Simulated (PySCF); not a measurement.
## Radial density of At⁺ (astatine, charge +1)

PBE0, [Xe] 4f14 5d10 6s2 6p4, high-spin 3P determinant. Calculation: PySCF 2.14, in def2-SVP with the def2 core potential (60 electrons); a scalar-relativistic core potential. This is the valence pseudo-density: the core potential removes the inner electrons and smooths the orbitals near the nucleus.

| r (bohr) | 4πr²ρ (e/bohr) | 4πr²(ρα − ρβ) |
| --- | --- | --- |
| 0.00919 | 1.188e-05 | 0.0000 |
| 0.0155 | 3.152e-05 | 0.0000 |
| 0.0260 | 7.506e-05 | 0.0000 |
| 0.0437 | 0.0001432 | 0.0000 |
| 0.0736 | 0.0002977 | 0.0000 |
| 0.124 | 0.002050 | 0.0001 |
| 0.208 | 0.02790 | 0.0006 |
| 0.350 | 0.7226 | 0.0124 |
| 0.589 | 13.00 | 0.1968 |
| 0.991 | 21.39 | -0.0073 |
| 1.67 | 6.516 | 0.8173 |
| 2.80 | 1.952 | 0.7414 |
| 4.71 | 0.1450 | 0.0634 |
| 7.93 | 0.0002564 | 0.0001 |

Energies and moments cover only the electrons outside the core potential. Spin-orbit coupling is strong in this species (close to jj coupling), so the high-spin LS determinant is a model state, not a physical level.

Where is the radial spin density 4πr²(ρα − ρβ) most negative, and why is it negative at all?

Around r = 0.991 bohr, down to -0.0073 e/bohr: exchange with the open shell polarises the paired shells in an unrestricted calculation.

Time and hardware: the PySCF run behind this took 0.58 s of wall time on one thread of Arm Neoverse N1. The host was shared with other jobs, which can slow a run. Work shared with other runs, such as the integrals, isn't counted.
